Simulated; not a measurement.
The gradient vanishes at this geometry of diphosphane.

```xyz
6

P     -1.1293     0.0000     0.5079
P      1.1293     0.0001     0.5079
H     -1.3010     1.0244    -0.4475
H     -1.3009    -1.0245    -0.4474
H      1.3010    -1.0243    -0.4475
H      1.3009     1.0246    -0.4474
```
Charge 0, spin multiplicity 1.

**Question.** A frequency calculation with frozen-core MP2/def2-TZVP, restricted follows. What does it show?

**Answer.** First-order saddle, 299i cm⁻¹. Modes (cm⁻¹): 299i, 445, 686, 723, 782, 837, 1110, 1142, 2470, 2480, 2484, 2495. The lowest imaginary mode moves mainly H4, H3, H6, H5. Stepping along it and relaxing lowers the energy by 4.69 kcal/mol: the bonds are kept (that point against this one: P–P 2.21 against 2.26 Å; H–P–P–H torsions 17/79/174° against 0/94°), and the point group is then C2 (minimum).
